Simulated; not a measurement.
## Molecular dynamics of Ta24Br

Input:

```yaml
accuracy: low
crystal:
  lattice:
    - [6.62, 0.0, 0.0]
    - [4.965, 7.02157, 0.0]
    - [0.0, 0.0, 20.02157]
  atoms:
    - { symbol: Ta, position: [-0.25, 0.3333333, 0.0499461] }
    - { symbol: Ta, position: [0.25, 0.3333333, 0.0499461] }
    - { symbol: Ta, position: [-0.25, 0.6666667, 0.0499461] }
    - { symbol: Ta, position: [0.25, 0.6666667, 0.0499461] }
    - { symbol: Ta, position: [-0.25, 1.0, 0.0499461] }
    - { symbol: Ta, position: [0.25, 1.0, 0.0499461] }
    - { symbol: Ta, position: [0.00291134, -0.0013165, 0.16186177] }
    - { symbol: Ta, position: [0.49944309, -0.00111104, 0.16193076] }
    - { symbol: Ta, position: [0.00045276, 0.33234981, 0.16175363] }
    - { symbol: Ta, position: [0.50194563, 0.33172338, 0.16197659] }
    - { symbol: Ta, position: [0.00042179, 0.66589413, 0.1619401] }
    - { symbol: Ta, position: [0.50160496, 0.66554577, 0.16169555] }
    - { symbol: Ta, position: [-0.24521341, 0.3294, 0.27992193] }
    - { symbol: Ta, position: [0.25145502, 0.33020869, 0.27969857] }
    - { symbol: Ta, position: [-0.24877155, 0.66382771, 0.27995375] }
    - { symbol: Ta, position: [0.25423335, 0.66295605, 0.27981294] }
    - { symbol: Ta, position: [-0.24740276, 0.99732259, 0.27628511] }
    - { symbol: Ta, position: [0.25262117, 0.99667123, 0.28115106] }
    - { symbol: Ta, position: [-0.01505703, -0.00301563, 0.39340105] }
    - { symbol: Ta, position: [0.52009982, -0.00284009, 0.39314931] }
    - { symbol: Ta, position: [-0.00094246, 0.33309981, 0.39250831] }
    - { symbol: Ta, position: [0.50277176, 0.3316573, 0.39161962] }
    - { symbol: Ta, position: [0.00422173, 0.65970855, 0.39075207] }
    - { symbol: Ta, position: [0.50837991, 0.65815572, 0.39323291] }
    - { symbol: Br, position: [0.27700034, 0.9636619, 0.49371333] }
basis:
  ecutwfc: 420.0
kpoints:
  mp_grid: { grid: [3, 2, 1] }
hamiltonian:
  xc: pbe
scf:
  occupations: { method: fermi_dirac, width: 0.1 }
  lower_state_search: "off"
md:
  timestep: 3
  n_steps: 60
  ensemble: nve
  temperature: 1000.0
  initial_velocities: maxwell_boltzmann
  seed: 593913
  constraints: [{ sites: [0, 1, 2, 3, 4, 5] }]
```

Command:

```bash
$ dft run input.yaml --threads 4 --pin off --max-ram 10240MiB --backend cpu --events-out ev --progress --plain --runs-dir out
```

It starts from a relaxed structure.

Output, in part (one step line in 3):

```
md step     0: t =     0.00 fs  T =  1000.0 K  F+E_penalty+E_count = -241146.64555065 eV  E_kin = 2.455940 eV  conserved = -241144.18961067 eV  (9 SCF iters)
md step     3: t =     9.00 fs  T =   958.7 K  F+E_penalty+E_count = -241146.54397669 eV  E_kin = 2.354628 eV  conserved = -241144.18934905 eV  (8 SCF iters)
md step     6: t =    18.00 fs  T =   845.7 K  F+E_penalty+E_count = -241146.26579919 eV  E_kin = 2.076924 eV  conserved = -241144.18887557 eV  (3 SCF iters)
md step     9: t =    27.00 fs  T =   687.1 K  F+E_penalty+E_count = -241145.87587172 eV  E_kin = 1.687586 eV  conserved = -241144.18828564 eV  (3 SCF iters)
md step    12: t =    36.00 fs  T =   516.8 K  F+E_penalty+E_count = -241145.45688234 eV  E_kin = 1.269197 eV  conserved = -241144.18768509 eV  (3 SCF iters)
md step    15: t =    45.00 fs  T =   369.0 K  F+E_penalty+E_count = -241145.09337911 eV  E_kin = 0.906181 eV  conserved = -241144.18719809 eV  (2 SCF iters)
md step    18: t =    54.00 fs  T =   271.5 K  F+E_penalty+E_count = -241144.85379705 eV  E_kin = 0.666860 eV  conserved = -241144.18693707 eV  (2 SCF iters)
md step    21: t =    63.00 fs  T =   239.4 K  F+E_penalty+E_count = -241144.77491380 eV  E_kin = 0.587962 eV  conserved = -241144.18695199 eV  (3 SCF iters)
md step    24: t =    72.00 fs  T =   271.9 K  F+E_penalty+E_count = -241144.85490154 eV  E_kin = 0.667691 eV  conserved = -241144.18721036 eV  (3 SCF iters)
md step    27: t =    81.00 fs  T =   354.3 K  F+E_penalty+E_count = -241145.05766976 eV  E_kin = 0.870052 eV  conserved = -241144.18761797 eV  (3 SCF iters)
md step    30: t =    90.00 fs  T =   463.1 K  F+E_penalty+E_count = -241145.32548328 eV  E_kin = 1.137414 eV  conserved = -241144.18806940 eV  (7 SCF iters)
md step    33: t =    99.00 fs  T =   572.2 K  F+E_penalty+E_count = -241145.59374903 eV  E_kin = 1.405265 eV  conserved = -241144.18848385 eV  (3 SCF iters)
md step    36: t =   108.00 fs  T =   657.4 K  F+E_penalty+E_count = -241145.80343822 eV  E_kin = 1.614639 eV  conserved = -241144.18879906 eV  (3 SCF iters)
md step    39: t =   117.00 fs  T =   701.1 K  F+E_penalty+E_count = -241145.91069535 eV  E_kin = 1.721740 eV  conserved = -241144.18895505 eV  (3 SCF iters)
md step    42: t =   126.00 fs  T =   694.7 K  F+E_penalty+E_count = -241145.89511135 eV  E_kin = 1.706201 eV  conserved = -241144.18890999 eV  (3 SCF iters)
md step    45: t =   135.00 fs  T =   642.2 K  F+E_penalty+E_count = -241145.76591850 eV  E_kin = 1.577271 eV  conserved = -241144.18864789 eV  (3 SCF iters)
md step    48: t =   144.00 fs  T =   559.5 K  F+E_penalty+E_count = -241145.56228085 eV  E_kin = 1.374045 eV  conserved = -241144.18823593 eV  (3 SCF iters)
md step    51: t =   153.00 fs  T =   470.6 K  F+E_penalty+E_count = -241145.34350547 eV  E_kin = 1.155688 eV  conserved = -241144.18781700 eV  (3 SCF iters)
md step    54: t =   162.00 fs  T =   399.7 K  F+E_penalty+E_count = -241145.16929518 eV  E_kin = 0.981747 eV  conserved = -241144.18754819 eV  (3 SCF iters)
md step    57: t =   171.00 fs  T =   362.6 K  F+E_penalty+E_count = -241145.07807737 eV  E_kin = 0.890563 eV  conserved = -241144.18751418 eV  (3 SCF iters)
md step    60: t =   180.00 fs  T =   361.4 K  F+E_penalty+E_count = -241145.07533997 eV  E_kin = 0.887659 eV  conserved = -241144.18768055 eV  (7 SCF iters)
```

All steps were run. The conserved energy stayed within 0.11 meV per atom of its start (net change 0.077 meV per atom), so the integration is sound. The temperature averaged 0.54 of the 1000 K drawn at the start: a run that starts near a minimum puts about half its kinetic energy into the potential. A run of 0.18 ps of so small a system gives no equilibrium averages. Limits of this set-up: coarse k mesh, thin slab, slab without dipole correction, odd electron count without spin, low accuracy level.

Mean squared displacements from the first frame to the last: Ta 0.04 Å², Br 0.94 Å².

Last frame:

```xyz
25
Lattice="6.6200 0.0000 0.0000 4.9650 7.0216 0.0000 0.0000 0.0000 20.0216" Properties=species:S:1:pos:R:3
Ta 0.000 2.341 1.000
Ta 3.310 2.341 1.000
Ta 1.655 4.681 1.000
Ta 4.965 4.681 1.000
Ta 3.310 7.022 1.000
Ta 6.620 7.022 1.000
Ta 0.066 0.004 3.304
Ta 3.438 -0.066 3.280
Ta 1.653 2.308 3.277
Ta 5.035 2.263 3.464
Ta 3.325 4.731 3.367
Ta 6.463 4.632 3.413
Ta -0.049 2.320 5.883
Ta 3.393 2.288 5.717
Ta 1.682 4.507 5.750
Ta 4.947 4.474 5.692
Ta 3.310 6.950 5.729
Ta 6.707 6.904 5.849
Ta -0.065 -0.144 8.192
Ta 3.450 -0.129 8.175
Ta 1.732 2.250 8.121
Ta 5.111 2.207 8.038
Ta 3.316 4.565 8.046
Ta 6.672 4.478 8.000
Br 6.657 7.685 10.193
```

Run time: 18 min on 4 threads of Arm Neoverse V1 (shared host), peak memory 3.1 GiB.
